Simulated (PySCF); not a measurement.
NICS in one family of compounds.

NICS = −σ at a ghost point: NICS(0) at the centroid of the ring atoms, NICS(1) 1 Å to either side along the normal of their mean plane, zz for the tensor component along that normal. Level: GIAO PBE0/pcSseg-1 (PySCF, non-relativistic, gas phase) on the GFN2-xTB geometries, one conformer each. Atom numbers follow the mapped SMILES.

Problem. Order these rings by mean NICS(1)zz, lowest (most negative) first (ppm).
A. ring C4–C5–C6–C7–O9 in `[CH3:1][C:2]#[C:3][c:4]1[cH:5][cH:6][c:7]([OH:8])[o:9]1`
B. ring C3–C4–C5–C6–O8 in `[CH3:1][NH:2][c:3]1[cH:4][cH:5][c:6]([OH:7])[o:8]1`
C. ring C2–C3–C4–C5–O10 in `[OH:1][c:2]1[cH:3][cH:4][c:5]([O:6][CH:7]([F:8])[F:9])[o:10]1`

Solution. A (-20.8), C (-19.3), B (-18.0).

```
          SMILES                                               ring  NICS(0)  NICS(1)  NICS(1)zz  HOMA  rms pucker (Å)  ring atoms with four or more neighbours
  CC#Cc1ccc(O)o1  5-membered ring with O; formal bonds all aromatic    -11.8     -8.8      -20.8  0.35            0.00                                        0
Oc1ccc(OC(F)F)o1  5-membered ring with O; formal bonds all aromatic    -12.4     -8.1      -19.3  0.24            0.00                                        0
    CNc1ccc(O)o1  5-membered ring with O; formal bonds all aromatic    -11.2     -7.6      -18.0  0.20            0.00                                        0
```

NICS(0) gives another order. The isotropic NICS(1) gives the same order. HOMA uses Krygowski's 1993 parameters. NICS(1) and NICS(1)zz are means over the two faces.

Time and hardware: 3 timed runs behind this (PBE0/pcSseg-1 NMR shielding; inputs of 14 to 15 atoms) took 35 to 82 s of wall time each, on one thread (processor not recorded).
